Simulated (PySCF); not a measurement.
**SnAt: frontier orbitals**

PBE0 at R = 2.833 Å; Sn def2-SVPD with ECP28, At def2-SVPD with ECP60; scalar-relativistic core potentials (PySCF 2.14). State: ⁴Σ⁻ (quartet), unpaired electrons σ ↑, π ↑↑, a second solution, started from another occupation. Only the outer orbitals are listed, counted within each symmetry, core potentials removing the inner ones.

```csv
spin,orbital,occ.,ε (eV),on Sn (%),main shells (%)
α,7σ,1,-21.99,2,98 At s
α,8σ,1,-13.32,81,"81 Sn s, 17 At p"
α,9σ,1,-9.10,35,"65 At p, 19 Sn p, 15 Sn s"
α,5π,1,-8.26,8,92 At p
α,5π,1,-8.26,8,92 At p
α,6π,1,-5.08,91,91 Sn p
α,6π,1,-5.08,91,91 Sn p
α,10σ,0,-1.99,70,"62 Sn p, 15 At p, 10 At s"
α,11σ,0,0.15,91,90 Sn s
β,7σ,1,-21.32,2,98 At s
β,8σ,1,-11.29,72,"69 Sn s, 25 At p"
β,5π,1,-7.86,3,97 At p
β,5π,1,-7.86,3,97 At p
β,9σ,0,-6.05,44,"57 At p, 28 Sn s, 15 Sn p"
β,6π,0,-1.65,88,"87 Sn p, 8 At d"
β,6π,0,-1.65,88,"87 Sn p, 8 At d"
```

**Question.** Which are the highest filled and the lowest empty level, where do they sit, and how wide is the gap?

**Answer.** Highest filled α 6π at -5.08 eV (in %: 91 Sn p); lowest empty β 9σ at -6.05 eV (in %: 57 At p, 28 Sn s, 15 Sn p); the gap at PBE0 is -0.97 eV.

* bond order (Mayer): 0.89
* ⟨S²⟩: 3.756
* charge on Sn (Mulliken, basis-dependent): 0.06
* charge on Sn (Löwdin, basis-dependent): 0.00
* dipole moment (positive dipole means Sn(−)At(+)): 0.42 D

These are scalar-relativistic numbers at best; spin–orbit coupling would shift them, the dissociation energy most. Counting both spins, an empty level lies below a filled one in this solution, because spin and occupation are held.
